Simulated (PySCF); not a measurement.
Choosing a molecule for a target property.

Species are written as SMILES; each is one conformer at its optimised geometry, gas phase (atoms past krypton carry core potentials, spin–orbit coupling is left out). Electronic properties by PySCF.

The conformers computed, where there is a choice (atom-mapped SMILES and torsion angles):
- `[CH3:1][CH2:2][O:3][CH2:4][NH2+:5][CH3:6]`: C1–C2–O3–C4 179°, C2–O3–C4–N5 179°, O3–C4–N5–C6 179°
- `[CH2:1]=[CH:2][CH:3]([F:4])[F:5]`: C1–C2–C3–F4 7°
- `[SiH3:1][Si:2]([SiH3:3])([Cl:4])[SiH2:5][Br:6]`: Si1–Si2–Si5–Br6 -61°

The conformers of `CN(C)[C@H]1CCN[SiH2]1` aren't listed.

Question: Wanted: HOMO–LUMO gap between 10.25 eV and 10.7 eV (CAM-B3LYP/def2-SVPD) and static isotropic polarisability below 90 au (CAM-B3LYP/def2-SVPD), at PBE0-D3(BJ)/def2-SVP geometries. Which candidate meets both?
A. `CCOC[NH2+]C`
B. `F[C@@H]1C[C@@H]1F`
C. `C1C=CC(C#[NH+])=C1`
D. `CN(C)[C@H]1CCN[SiH2]1`
E. `[SiH3][Si]([SiH3])(Cl)[SiH2]Br`
F. `C=CC(F)F`

Answer: F. Computed values:
| species | HOMO–LUMO gap | static isotropic polarisability |
| --- | --- | --- |
| C1C=CC(C#[NH+])=C1 | 6.77 eV | 70.9 au |
| [SiH3][Si]([SiH3])(Cl)[SiH2]Br | 8.61 eV | 152.5 au |
| CN(C)[C@H]1CCN[SiH2]1 | 8.73 eV | 101.7 au |
| CCOC[NH2+]C | 10.18 eV | 60.6 au |
| C=CC(F)F | 10.32 eV | 39.8 au |
| F[C@@H]1C[C@@H]1F | 11.06 eV | 36.2 au |

Question: Wanted: smallest rotational constant above 3 GHz (PBE0-D3(BJ)/def2-SVP) and vertical ionisation energy above 16 eV (ΔSCF CAM-B3LYP/def2-SVPD), at PBE0-D3(BJ)/def2-SVP geometries. Which candidate meets both?
A. `F[C@@H]1C[C@@H]1F`
B. `C/C(F)=C/F`
C. `CCOC[NH2+]C`
D. `[NH+]#CC1=CCC=C1`
E. `[SiH3][PH3+]`

Answer: E. Computed values:
```csv
species,smallest rotational constant,vertical ionisation energy
CCOC[NH2+]C,1.245 GHz,14.74 eV
[NH+]#CC1=CCC=C1,1.517 GHz,13.60 eV
C/C(F)=C/F,2.765 GHz,9.76 eV
F[C@@H]1C[C@@H]1F,3.695 GHz,10.97 eV
[SiH3][PH3+],5.041 GHz,17.97 eV
```

Question: Wanted: lowest triplet excitation (Tamm–Dancoff) above 7.6 eV (TDA CAM-B3LYP/def2-SVPD) and lowest singlet excitation above 7.7 eV (TDDFT CAM-B3LYP/def2-SVPD), at PBE0-D3(BJ)/def2-SVP geometries. Which candidate meets both?
A. `F[C@@H]1C[C@@H]1F`
B. `[SiH3][PH3+]`
C. `[F][Ta]([F])([F])([F])[F]`
D. `C1C=CC(C#[NH+])=C1`
E. `CN(C)[C@H]1CCN[SiH2]1`
F. `[SiH3][Si]([SiH3])(Cl)[SiH2]Br`

Answer: B. Computed values:
| species | lowest triplet excitation (Tamm–Dancoff) | lowest singlet excitation |
| --- | --- | --- |
| C1C=CC(C#[NH+])=C1 | 2.50 eV | 3.95 eV |
| [SiH3][Si]([SiH3])(Cl)[SiH2]Br | 4.85 eV | 5.37 eV |
| CN(C)[C@H]1CCN[SiH2]1 | 5.59 eV | 5.87 eV |
| F[C@@H]1C[C@@H]1F | 7.15 eV | 7.54 eV |
| [F][Ta]([F])([F])([F])[F] | 7.43 eV | 7.91 eV |
| [SiH3][PH3+] | 7.78 eV | 8.49 eV |

Question: Wanted: electronic spatial extent ⟨r²⟩ about the centre of nuclear charge above 900 bohr² (CAM-B3LYP/def2-SVPD) and HOMO energy below -9.4 eV (CAM-B3LYP/def2-SVPD), at PBE0-D3(BJ)/def2-SVP geometries. Which candidate meets both?
A. `F[C@@H]1C[C@@H]1F`
B. `C(=C(/F)C)/F`
C. `[SiH3][PH3+]`
D. `CCOC[NH2+]C`
E. `[NH+]#CC1=CCC=C1`
F. `[SiH3][Si]([SiH3])(Cl)[SiH2]Br`

Answer: D. Computed values:
| species | electronic spatial extent ⟨r²⟩ about the centre of nuclear charge | HOMO energy |
| --- | --- | --- |
| [SiH3][PH3+] | 282 bohr² | -16.81 eV |
| F[C@@H]1C[C@@H]1F | 353 bohr² | -9.84 eV |
| C(=C(/F)C)/F | 424 bohr² | -8.63 eV |
| [NH+]#CC1=CCC=C1 | 741 bohr² | -12.82 eV |
| CCOC[NH2+]C | 971 bohr² | -13.81 eV |
| [SiH3][Si]([SiH3])(Cl)[SiH2]Br | 2716 bohr² | -9.02 eV |

Wall times: PBE0-D3(BJ)/def2-SVP geometry optimisation (5 runs, 8 to 18 atoms), 11 to 57 s each; TDDFT CAM-B3LYP/def2-SVPD (9 runs, 6 to 22 atoms), 18 s to 9 min each. They ran on one thread of Arm Neoverse N1 or Arm Neoverse V1 (where recorded). Each time covers all that its run computed. Some hosts were shared, so the times are rough.
